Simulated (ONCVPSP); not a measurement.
## Cutoff test, neptunium, ONCV

```
Element                 : neptunium (Np)
Generator               : ONCVPSP 4.0.1
Type                    : optimised norm-conserving Vanderbilt (ONCV)
Functional              : LDA (Perdew-Zunger)
Relativity              : scalar-relativistic
Frozen core             : [Xe] 4f14 5d10
Valence charge          : 15
Reference configuration : 5f4 6s2 6p6 6d1 7s2
Partial waves           : 6s+7s: rc 2.50 bohr, ncon 4, nbas 7, qcut 4.4 1/bohr, 2 projectors; 6p: rc 1.80 bohr, ncon 4, nbas 8, qcut 5.5 1/bohr, 2 projectors, debl 3.8 Ha; 6d: rc 3.40 bohr, ncon 3, nbas 7, qcut 5.5 1/bohr, 2 projectors, debl 3 Ha; 5f: rc 1.25 bohr, ncon 4, nbas 7, qcut 7.9 1/bohr, 2 projectors, debl 0.9 Ha
Local potential         : polynomial inside 1.00 bohr (lpopt 5, dvloc0 3 Ha)
Core correction         : Teter function, fcfact 2, rcfact 1.55
```

Q: For each optimised wave give the share of its norm inside rc, the residual kinetic energy above qcut (Ha) and the cutoffs (Ha) for errors of 10, 1, 0.1 and 0.01 mHa per electron.

A:

```tsv
wave	norm inside rc	residual KE	10 mHa	1 mHa	0.1 mHa	0.01 mHa
6s	0.977	2.8e-05	3.1	6.9	8.8	16.7
7s	0.110	7.4e-05	2.6	7.1	9.4	22.4
6p	0.557	4.1e-04	10.3	13.9	34.1	61.3
p projector 2	0.094	1.4e-03	12.3	16.0	37.8	63.8
6d	0.630	5.3e-10	3.5	4.9	6.2	7.4
d projector 2	0.163	9.3e-08	5.5	6.9	9.8	12.6
5f	0.493	6.8e-02	71.0	122.9	141.4	214.2
f projector 2	0.079	1.6e-02	33.2	66.2	164.0	188.6
```

The occupied waves need 123 Ha and 141 Ha for 1 and 0.1 mHa. Note: ghosts flagged at negative energy: s at -268.1 eV, p at -66.4 eV; GHOST(+) flagged for d at 56.5 eV, f at 109.8 eV. A true bound ghost makes a file unfit for plane-wave use. 1 of 4 tests not solved or not reliable.

Timing: the ONCVPSP run behind this took 5.7 s on one thread (processor not recorded).
